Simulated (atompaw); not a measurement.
## Pseudopotential generation for Cd (Z = 48): PAW (atompaw), PBE, scalar-relativistic.

atompaw 4.2.0.5 input, output lines left out:

```
Cd 48
GGA-PBE scalarrelativistic loggrid 1500 logderivrange -2 5 176
5 5 4 0 0 0
5 0 1.75
5 1 0.25
0 0 0
c
c
c
c
v
c
c
c
v
c
c
1
3.00 2.70 2.50 2.40
y
0.85
n
y
0.35
n
custom polynom2 7 10 vanderbiltortho sinc
bessel
3.00
3.00
3.00
3.00
```

Results:

| Item | Value |
| --- | --- |
| Cutoffs needed | 6 Ry and 10 Ry (the cutoffs (Ry, on a coarse ladder) from which the occupation-weighted sum of valence levels, in a spherical-Bessel basis at the reference potential, stays within 10 and 1 mRy of its value at 400 Ry) |
| Ghost test | no extra level below or beside the all-electron valence levels (s, p, d, f tested) (spherical-Bessel basis up to 400 Ry, 20 bohr box) |
| Lowest eigenvalue of the overlap operator | 0.83 (s channel) |
| Overlap eigenvalues printed by atompaw (projector basis) | 0.102, 0.589, 21.4, 3.14e+03 |
| Share of each valence orbital outside the PAW sphere | 5s 38 %, 5p 75 % |

Generation and tests took about 5.1 s on one core of a shared server CPU.
